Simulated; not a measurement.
Results of a calculation; reference values are marked as such.
Bk II, 96 electrons, occupied as [Rn] 5f9 7s1. Level of theory: Dirac Kohn-Sham, XLYP, spin-unpolarised, spherical densities, finite nucleus; open shells fill j = l - 1/2 first; Fermi nuclear charge, rms radius 5.82 fm (estimated from 0.836 A^(1/3) + 0.57 fm) (a radial shooting solver on a logarithmic mesh with Libxc functionals).

Spin-orbit splittings of the eigenvalues, e(l+1/2) - e(l-1/2), with zeta = 2 splitting/(2l+1) and mean radii in bohr:

| shell | occ. | splitting (eV) | zeta (eV) | <r> j=l-1/2 | <r> j=l+1/2 |
|---|---|---|---|---|---|
| 2p | 6 | 4998 | 3332 | 0.04176 | 0.05270 |
| 3p | 6 | 1167 | 778.3 | 0.1271 | 0.1466 |
| 3d | 10 | 229.4 | 91.77 | 0.1260 | 0.1317 |
| 4p | 6 | 312.4 | 208.3 | 0.2909 | 0.3288 |
| 4d | 10 | 56.35 | 22.54 | 0.3234 | 0.3344 |
| 4f | 14 | 15.33 | 4.380 | 0.3190 | 0.3243 |
| 5p | 6 | 78.62 | 52.41 | 0.6219 | 0.7023 |
| 5d | 10 | 11.69 | 4.676 | 0.7745 | 0.8025 |
| 5f | 9 | 1.446 | 0.4132 | 1.226 | 1.278 |
| 6p | 6 | 12.07 | 8.046 | 1.493 | 1.767 |

The calculation behind this took 0.34 s (wall time) on one thread (processor not recorded).
